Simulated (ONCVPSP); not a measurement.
# Building the ONCV potential for Es (PBE, scalar-relativistic).

The input file (ONCVPSP 4.0.1):

```
# ATOM AND REFERENCE CONFIGURATION
# atsym  z   nc   nv     iexc    psfile
  Es 99.00   13    4        4      upf
#
#   n    l    f
    1    0    2.00
    2    0    2.00
    2    1    6.00
    3    0    2.00
    3    1    6.00
    3    2   10.00
    4    0    2.00
    4    1    6.00
    4    2   10.00
    4    3   14.00
    5    0    2.00
    5    1    6.00
    5    2   10.00
    5    3   11.00
    6    0    2.00
    6    1    6.00
    7    0    2.00
#
# PSEUDOPOTENTIAL AND OPTIMIZATION
# lmax
    3
#
#   l,   rc,      ep,       ncon, nbas, qcut
    0    2.50    0.00    3    8    4.70
    1    2.55    0.00    4    7    4.90
    2    2.35    0.03    5    9    3.50
    3    1.45    0.00    4    9   12.80
#
# LOCAL POTENTIAL
# lloc, lpopt,  rc(5),   dvloc0
    4    4    1.35    3.00
#
# VANDERBILT-KLEINMAN-BYLANDER PROJECTORs
# l, nproj, debl
    0    2    1.80
    1    2    4.00
    2    2    3.20
    3    2    0.90
#
# MODEL CORE CHARGE
# icmod, fcfact, rcfact
    3    5.00    1.65
#
# LOG DERIVATIVE ANALYSIS
# epsh1, epsh2, depsh
   -4.00    5.00    0.02
#
# OUTPUT GRID
# rlmax, drl
    6.00    0.01
#
# TEST CONFIGURATIONS
# ncnf
    4
# nvcnf
#   n    l    f
    4
    5    3   11.00
    6    0    2.00
    6    1    6.00
    7    0    1.00
#
    4
    5    3   11.00
    6    0    2.00
    6    1    6.00
    7    0    0.00
#
    4
    5    3   10.00
    6    0    2.00
    6    1    6.00
    7    0    0.00
#
    4
    5    3   11.00
    6    0    2.00
    6    1    6.00
    7    0    1.50
#
```

Command:

```bash
oncvpsp.x < Es.dat > Es.out
```

The program printed (shortened: citation, most of the input echo, consistency checks and plot data are left out):

```
ONCVPSP  (Optimized Norm-Conservinng Vanderbilt PSeudopotential)
scalar-relativistic version 4.0.1

#   n    l    f        energy (Ha)
    1    0    2.00    -5.1219736E+03
    2    0    2.00    -9.8559135E+02
    2    1    6.00    -7.9381613E+02
    3    0    2.00    -2.5450536E+02
    3    1    6.00    -2.0223423E+02
    3    2   10.00    -1.6236223E+02
    4    0    2.00    -6.7505962E+01
    4    1    6.00    -5.0510092E+01
    4    2   10.00    -3.5322650E+01
    4    3   14.00    -1.9865053E+01
    5    0    2.00    -1.5421928E+01
    5    1    6.00    -9.9998670E+00
    5    2   10.00    -4.8314871E+00
    5    3   11.00    -1.6644394E-01
    6    0    2.00    -2.1375039E+00
    6    1    6.00    -9.0136860E-01
    7    0    2.00    -1.4731087E-01

Reference configufation results
  iterations    36
  all-electron total energy (Ha)   -3.38310237D+04

Begin loop to  construct optimized pseudo wave functions
and semi-local pseudopoentials for all angular momenta

Calculating optimized projector #   1

 for l=   0

    Fraction of norm inside rc  0.991103
    Optimizing pswf for qcut=   4.71 a_B^-1,  ecut=  11.07 Ha
    Residual kinetic energy error=  5.91D-07 Ha

    Energy error per electron        Cutoff
         Ha          eV             Ha
         0.01000     0.27211        3.41
         0.00100     0.02721        4.58
         0.00010     0.00272        5.65
         0.00001     0.00027        8.61

Calculating optimized projector #   2

 for l=   0

    Fraction of norm inside rc  0.135124
    Optimizing pswf for qcut=   4.71 a_B^-1,  ecut=  11.07 Ha
    Residual kinetic energy error=  3.86D-06 Ha

    Energy error per electron        Cutoff
         Ha          eV             Ha
         0.01000     0.27211        2.56
         0.00100     0.02721        4.09
         0.00010     0.00272        8.31
         0.00001     0.00027       10.38

   Wellstate for l =  1  n =  9
     eigenvalue =   3.0986
     asymptotic potential =   3.5986
     half-point radius =  4.2431

Calculating optimized projector #   1

 for l=   1

    Fraction of norm inside rc  0.933352
    Optimizing pswf for qcut=   4.91 a_B^-1,  ecut=  12.03 Ha
    Residual kinetic energy error=  6.09D-07 Ha

    Energy error per electron        Cutoff
         Ha          eV             Ha
         0.01000     0.27211        4.93
         0.00100     0.02721        6.45
         0.00010     0.00272        7.67
         0.00001     0.00027        8.84

Calculating optimized projector #   2

 for l=   1

    Fraction of norm inside rc  0.169238
    Optimizing pswf for qcut=   4.91 a_B^-1,  ecut=  12.03 Ha
    Residual kinetic energy error=  1.27D-04 Ha

    Energy error per electron        Cutoff
         Ha          eV             Ha
         0.01000     0.27211        6.06
         0.00100     0.02721        8.94
         0.00010     0.00272       17.96
         0.00001     0.00027       31.20

WARNING wellstate: moderately localized bound state found for n= 6 l=  2
WARNING scattering state with energy  0.05000000
WARNING will be used for the first projector

   Wellstate for l =  2  n =  6
     eigenvalue =   0.0500
     asymptotic potential =   0.5500
     half-point radius =  4.3247

   Wellstate for l =  2  n =  9
     eigenvalue =   3.2500
     asymptotic potential =   3.7500
     half-point radius =  4.5894

Calculating optimized projector #   1

 for l=   2

    Fraction of norm inside rc  0.456670
    Optimizing pswf for qcut=   3.50 a_B^-1,  ecut=   6.14 Ha
    Residual kinetic energy error=  1.08D-03 Ha

    Energy error per electron        Cutoff
         Ha          eV             Ha
         0.01000     0.27211        4.55
         0.00100     0.02721        6.20
         0.00010     0.00272       10.92
         0.00001     0.00027       22.29

Calculating optimized projector #   2

 for l=   2

    Fraction of norm inside rc  0.126430
    Optimizing pswf for qcut=   3.50 a_B^-1,  ecut=   6.14 Ha
    Residual kinetic energy error=  2.57D-02 Ha

    Energy error per electron        Cutoff
         Ha          eV             Ha
         0.01000     0.27211        6.62
         0.00100     0.02721        7.90
         0.00010     0.00272       24.87
         0.00001     0.00027       59.35

   Wellstate for l =  3  n =  6
     eigenvalue =   0.7336
     asymptotic potential =   1.2336
     half-point radius =  4.5910

Calculating optimized projector #   1

 for l=   3

    Fraction of norm inside rc  0.769895
    Optimizing pswf for qcut=  12.79 a_B^-1,  ecut=  81.77 Ha
    Residual kinetic energy error=  5.14D-07 Ha

    Energy error per electron        Cutoff
         Ha          eV             Ha
         0.01000     0.27211       51.33
         0.00100     0.02721       60.44
         0.00010     0.00272       67.95
         0.00001     0.00027       73.62

Calculating optimized projector #   2

 for l=   3

    Fraction of norm inside rc  0.053390
    Optimizing pswf for qcut=  12.79 a_B^-1,  ecut=  81.77 Ha
    Residual kinetic energy error=  5.02D-08 Ha

    Energy error per electron        Cutoff
         Ha          eV             Ha
         0.01000     0.27211       41.32
         0.00100     0.02721       53.17
         0.00010     0.00272       62.37
         0.00001     0.00027       69.87

Construct Vanderbilt / Kleinmman-Bylander projectors

B matrix Hermiticity error, ll=   0
   1   2    2.2060E-04

  Orthonormal projector coefficients  4.3281E+00  1.2545E+00

B matrix Hermiticity error, ll=   1
   1   2    4.3998E-04

  Orthonormal projector coefficients  4.4945E+00  1.0925E+00

B matrix Hermiticity error, ll=   2
   1   2    1.9741E-04

  Orthonormal projector coefficients  4.0392E+00  6.8277E-01

B matrix Hermiticity error, ll=   3
   1   2    1.4639E-04

  Orthonormal projector coefficients -1.3984E+01 -3.6616E+00

Model core correction analysis
  based on d2Exc/dn_idn_j

d2excae - all-electron derivatives

   -1.511843D-02   -1.446748D-02   -1.062015D-02   -1.832959D-03
   -1.446735D-02   -2.152572D-02   -1.671569D-02   -1.153687D-03
   -1.061999D-02   -1.671562D-02   -1.942735D-02   -3.287517D-03
   -1.832571D-03   -1.153438D-03   -3.286432D-03   -2.586328D-02

d2excps - pseudofunction derivatives with no core correction

   -2.556073D-02   -2.270543D-02   -1.493103D-02   -2.255600D-03
   -2.270441D-02   -3.044564D-02   -1.618384D-02   -2.034161D-03
   -1.493097D-02   -1.618371D-02   -1.900836D-02   -3.366952D-03
   -2.255221D-03   -2.033599D-03   -3.365862D-03   -2.595739D-02

rms 2nd derivative error    4.770732E-03

rmatch, rhocmatch    0.9210   19.1840

Teter function model core charge with specified parameters

d2excps - pseudofunction derivatives with core correction

   -1.389218D-02   -1.264599D-02   -9.797732D-03   -1.749882D-03
   -1.264599D-02   -1.321954D-02   -1.063187D-02   -9.797815D-04
   -9.797672D-03   -1.063181D-02   -1.459343D-02   -3.180422D-03
   -1.749494D-03   -9.795333D-04   -3.179323D-03   -2.580924D-02

rms 2nd derivative error    3.316402E-03

Pseudoatom total energy -147.055608

Diagnostic tests using Vanderbilt-Kleinman-Bylander pseudopotentials
  1 or more projectors used as specified by nproj input data

   l    rcore       rmatch      e in        delta e   norm test  slope test

   0   2.5009704   2.5769053  -2.1375039   0.0000031   1.0002208   1.0002036
   0   2.5009704   2.5769053  -0.1473109   0.0000055   1.0000441   0.9999593

   1   2.5615360   2.6393098  -0.9013686   0.0000001   1.0000881   1.0000881
   1   2.5615360   2.6393098   3.0986314   0.0000021   1.0002097   1.0002097

   2   2.3557475   2.4272731   0.0500000   0.0000016   1.0000613   1.0000613
   2   2.3557475   2.4272731   3.2500000   0.0000668   1.0002412   1.0002412

   3   1.4510832   1.4951412  -0.1664439  -0.0000002   1.0002637   1.0002568
   3   1.4510832   1.4951412   0.7335561  -0.0000071   1.0004698   1.0004698

 Testing for bound ghosts
   n   l    E NL Schr. Eq   E Basis Diag.   E Cutoff

   1   0       -2.137501       -2.137488     42.55
   2   0       -0.147305       -0.137124     42.55

   2   1       -0.901369       -0.901350     34.18

   3   2       -0.023000       -0.004533     79.69

   4   3       -0.166444       -0.164141    234.55

 Testing for highly-localized positive-energy ghosts
       l    <radius>/rc     E Basis Diag.   E Cutoff

Test configuration 0

   n   l     f        eae           eps        diff
   1   0  2.0000-5121.97361717
   2   0  2.0000 -985.59135241
   2   1  6.0000 -793.81612780
   3   0  2.0000 -254.50536421
   3   1  6.0000 -202.23423365
   3   2 10.0000 -162.36223196
   4   0  2.0000  -67.50596161
   4   1  6.0000  -50.51009204
   4   2 10.0000  -35.32264959
   4   3 14.0000  -19.86505281
   5   0  2.0000  -15.42192796
   5   1  6.0000   -9.99986697
   5   2 10.0000   -4.83148706
   5   3 11.0000   -0.16644394   -0.16644411   -1.65D-07
   6   0  2.0000   -2.13750386   -2.13750078    3.08D-06
   6   1  6.0000   -0.90136860   -0.90136851    9.38D-08
   7   0  2.0000   -0.14731087   -0.14730535    5.52D-06

    Total energies and differences
      AE_ref= -3.38310237D+04  AE_tst= -3.38310237D+04  dif=  0.00D+00
      PS_ref= -1.47055608D+02  PS_tst= -1.47055608D+02  dif=  7.08D-11
      PSP excitation error= -7.08D-11

Test configuration 1

   n   l     f        eae           eps        diff
   1   0  2.0000-5122.22116131
   2   0  2.0000 -985.83797903
   2   1  6.0000 -794.06276565
   3   0  2.0000 -254.75119408
   3   1  6.0000 -202.48005763
   3   2 10.0000 -162.60807591
   4   0  2.0000  -67.75191116
   4   1  6.0000  -50.75606012
   4   2 10.0000  -35.56860915
   4   3 14.0000  -20.11092834
   5   0  2.0000  -15.66798689
   5   1  6.0000  -10.24613026
   5   2 10.0000   -5.07811278
   5   3 11.0000   -0.41365368   -0.41386878   -2.15D-04
   6   0  2.0000   -2.38642597   -2.38611698    3.09D-04
   6   1  6.0000   -1.14971590   -1.14929727    4.19D-04
   7   0  1.0000   -0.34764370   -0.34768657   -4.29D-05

    Total energies and differences
      AE_ref= -3.38310237D+04  AE_tst= -3.38307789D+04  dif=  2.45D-01
      PS_ref= -1.47055608D+02  PS_tst= -1.46810518D+02  dif=  2.45D-01
      PSP excitation error= -1.97D-04

Test configuration 2

   n   l     f        eae           eps        diff
   1   0  2.0000-5122.50818889
   2   0  2.0000 -986.12352127
   2   1  6.0000 -794.34831960
   3   0  2.0000 -255.03548598
   3   1  6.0000 -202.76433851
   3   2 10.0000 -162.89238817
   4   0  2.0000  -68.03637061
   4   1  6.0000  -51.04054202
   4   2 10.0000  -35.85307439
   4   3 14.0000  -20.39526464
   5   0  2.0000  -15.95254593
   5   1  6.0000  -10.53096650
   5   2 10.0000   -5.36342455
   5   3 11.0000   -0.69914656   -0.69991202   -7.65D-04
   6   0  2.0000   -2.67433431   -2.67397476    3.60D-04
   6   1  6.0000   -1.43517667   -1.43426928    9.07D-04

    Total energies and differences
      AE_ref= -3.38310237D+04  AE_tst= -3.38303202D+04  dif=  7.04D-01
      PS_ref= -1.47055608D+02  PS_tst= -1.46351440D+02  dif=  7.04D-01
      PSP excitation error= -6.67D-04

Test configuration 3

   n   l     f        eae           eps        diff
   1   0  2.0000-5123.08986087
   2   0  2.0000 -986.71412263
   2   1  6.0000 -794.93854623
   3   0  2.0000 -255.63530419
   3   1  6.0000 -203.36417527
   3   2 10.0000 -163.49198236
   4   0  2.0000  -68.63464981
   4   1  6.0000  -51.63843888
   4   2 10.0000  -36.45097380
   4   3 14.0000  -20.99417731
   5   0  2.0000  -16.54781622
   5   1  6.0000  -11.12250480
   5   2 10.0000   -5.94749889
   5   3 10.0000   -1.24461561   -1.24348646    1.13D-03
   6   0  2.0000   -3.20305734   -3.21509365   -1.20D-02
   6   1  6.0000   -1.92028736   -1.92381535   -3.53D-03

    Total energies and differences
      AE_ref= -3.38310237D+04  AE_tst= -3.38293520D+04  dif=  1.67D+00
      PS_ref= -1.47055608D+02  PS_tst= -1.45384974D+02  dif=  1.67D+00
      PSP excitation error=  1.14D-03

Test configuration 4

   n   l     f        eae           eps        diff
   1   0  2.0000-5122.09178021
   2   0  2.0000 -985.70912837
   2   1  6.0000 -793.93390926
   3   0  2.0000 -254.62279957
   3   1  6.0000 -202.35166666
   3   2 10.0000 -162.47967351
   4   0  2.0000  -67.62344999
   4   1  6.0000  -50.62758897
   4   2 10.0000  -35.44014320
   4   3 14.0000  -19.98251023
   5   0  2.0000  -15.53946991
   5   1  6.0000  -10.11750041
   5   2 10.0000   -4.94928416
   5   3 11.0000   -0.28455754   -0.28463677   -7.92D-05
   6   0  2.0000   -2.25636602   -2.25619950    1.67D-04
   6   1  6.0000   -1.02012331   -1.01993554    1.88D-04
   7   0  1.5000   -0.24389286   -0.24389714   -4.28D-06

    Total energies and differences
      AE_ref= -3.38310237D+04  AE_tst= -3.38309263D+04  dif=  9.74D-02
      PS_ref= -1.47055608D+02  PS_tst= -1.46958132D+02  dif=  9.75D-02
      PSP excitation error= -7.28D-05
```

The run took about 8.2 s on one core of a shared server CPU.
